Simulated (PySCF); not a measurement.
**Computed structure and properties of Hg(NC)2**

System: Hg(NC)2 (singlet); start: template (C2v). Method: PySCF 2.14.0, RKS PBE0, Hg def2-SVP with ECP60, N def2-SVP, C def2-SVP; non-relativistic Hamiltonian with scalar-relativistic core potentials where named; density fitting; no spin-orbit coupling.

Input of the relaxation:

```python
mol = gto.M(atom='''
Hg     0.00000     0.00000    -0.21047
N      1.79960    -0.00000     0.59493
C      2.87670    -0.00000     1.07693
N     -1.79960     0.00000     0.59493
C     -2.87670     0.00000     1.07693''',
    basis={'Hg': 'def2-SVP', 'N': 'def2-SVP', 'C': 'def2-SVP'},
    ecp={'Hg': 'def2-SVP'},
    charge=0, spin=0)
mf = dft.RKS(mol, xc='PBE0')
mf.grids.atom_grid = (50, 194)
mf = mf.density_fit()  # fitting sets: Hg def2-universal-JKFIT, N def2-universal-JKFIT, C def2-universal-JKFIT
mf.conv_tol = 1e-08; mf.max_cycle = 55
mf.kernel(dm0)  # dm0: converged density of the start geometry
# quasi-Newton relaxation in Cartesian coordinates to a largest gradient under 0.00045 Eh/bohr, steps kept in the point group
```

Run from Python with OMP_NUM_THREADS=2; the lines above give its settings. Where DIIS fails, smearing, a level shift and second-order steps follow.
It took 54 s on 2 threads of Intel(R) Xeon(R) Platinum 8259CL CPU @ 2.50GHz (Skylake/Cascade Lake), on a shared host, from the converged density of the start.

Course of the relaxation:

| step | energy above end (eV) | largest force component within the symmetry (eV/Å) |
| --- | --- | --- |
| 0 | 1.0979 | 1.397 |
| 1 | 0.6593 | 1.834 |
| 2 | 0.2612 | 1.119 |
| 3 | 0.1526 | 1.146 |
| 4 | 0.0613 | 0.422 |
| 5 | 0.0500 | 0.228 |
| 6 | 0.0319 | 0.726 |
| 7 | 0.0232 | 1.096 |
| 10 | 0.0041 | 0.583 |
| 11 | 0.0019 | 0.097 |
| 12 | 0.0008 | 0.070 |
| 13 | 0.0002 | 0.122 |
| 14 | 0.0000 | 0.006 |
| 15 | 0.0000 | 0.002 |
(The steps between are left out.)

Relaxed geometry (D∞h):

```xyz
5

Hg    0.0000    0.0000    0.6257
N     1.9553    0.0000    0.6261
C     3.1347    0.0000    0.6277
N    -1.9553    0.0000    0.6261
C    -3.1347    0.0000    0.6277
```

```
    contact      Å
Hg1–N2 (NC)  1.955
Hg1–N4 (NC)  1.955
```

On the finer grid (75, 302):

* HOMO: -8.75 eV
* LUMO: -1.48 eV
* Dipole about the centre of mass: 0.00 D
* Set of Mulliken populations of Hg1 outside the core potential: s 3.12, p 6.27, d 9.82, f 0.02
* D3(BJ) dispersion energy (not in the energies): -0.112 eV

| atom | Mulliken (e) | Löwdin (e) | spin (e) |
| --- | --- | --- | --- |
| Hg1 | 0.77 | 0.59 | 0.00 |
| N2 | -0.25 | -0.20 | 0.00 |
| C3 | -0.14 | -0.10 | 0.00 |
| N4 | -0.25 | -0.20 | 0.00 |
| C5 | -0.14 | -0.10 | 0.00 |

On the grid (50, 194), as all that follows. Harmonic modes: a minimum; lowest 76 cm⁻¹ (negative: unstable), highest 2216 cm⁻¹, zero-point energy 0.402 eV.

Taking off one NC (charge -1, singlet; the rest: singlet) in vacuum, both parts rigid, costs 9.94 eV; the small basis without counterpoise inflates it. Most of it is the attraction of opposite charges; other ways to part are cheaper, and one spin state was tried for the rest.

Rigid scan of NC along the line from its metal:

| distance to N2 (Å) | energy (eV) |
| --- | --- |
| 1.66 | 1.667 |
| 1.76 | 0.616 |
| 1.86 | 0.129 |
| 1.96 | 0.000 |
| 2.06 | 0.093 |
| 2.16 | 0.319 |
| 2.36 | 0.952 |
| 2.66 | 1.953 |
| 3.06 | 3.015 |
| 3.56 | 3.881 |

One start shape was tried, so this needn't be the lowest isomer.
